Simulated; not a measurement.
`C/C(Br)=[CH]\[AlH2]` + `C[SiH2][SiH](C)Cl` → `C[SiH](Cl)[SiH2][AlH2]` + `C/C=C(\C)Br`  (formal exchange of groups at the Al–C bond)

Computed with an electronic-structure code on PBE0-D4/def2-TZVP structures; ΔE is electronic, products minus reactants. CCSD(T)/CBS adds triple-zeta CCSD(T) − MP2 to the extrapolated MP2 energy (def2 sets, frozen cores). Double bonds are as drawn, so ΔE can hold a change between cis and trans. DFT in def2-TZVPP. For Br outer-core shells are correlated without core-valence functions, which leaves a few kJ/mol of doubt a bond. Scalar relativity is left out up to krypton. Each species was taken in one conformer, which may not be the lowest. Close contacts that the SMILES don't draw, and that count in the energies: Al···Cl 2.52 Å in `C[SiH](Cl)[SiH2][AlH2]`.

(1) Is it downhill or uphill in electronic energy at CCSD(T)/CBS, and by how much? (Estimate.)

(2) What do these levels give: PBE-D4, ωB97X-V, PBE, MP2/def2-TZVPP, SCS-MP2/def2-TZVPP, CCSD/CBS(def2)? (Estimate.)

Largest T1 diagnostic among the species: 0.012.

Answers

(1) The calculation gave: Uphill: ΔE = +13.8 kJ/mol.

(2) The program gave: PBE-D4 -1.1, ωB97X-V 11.6, PBE 1.7, MP2/def2-TZVPP 20.0, SCS-MP2/def2-TZVPP 22.7, CCSD/CBS(def2) 17.1 kJ/mol.

The D4 term adds −4.6 kJ/mol with B3LYP and −2.3 kJ/mol with PBE0; it sums over pairs of atoms, weighted by their polarisabilities, and B3LYP, whose exchange is more repulsive, gets the larger term. In def2-TZVPP, CCSD(T) changes the Hartree–Fock value by −24.7 kJ/mol (the triples alone add −3.3 kJ/mol) and MP2 changes it by −17.1 kJ/mol.

B3LYP here is the variant with VWN-RPA as its local correlation; programs differ in this.

Wall times of runs on species here (11 to 14 atoms): PBE-D4/def2-TZVPP single point (4 runs), 1.9 to 3.3 s each on 2 to 4 threads, plus one NVIDIA H100 GPU for one of the runs; CCSD(T)/def2-TZVPP single point (4 runs), 4.2 s to 6.3 min each on 2 to 4 threads, plus one NVIDIA H100 GPU for one of the runs. They ran on various AMD EPYC, Arm Neoverse and Intel Xeon processors. The hosts and some GPUs were shared with other jobs. The program was a development build.
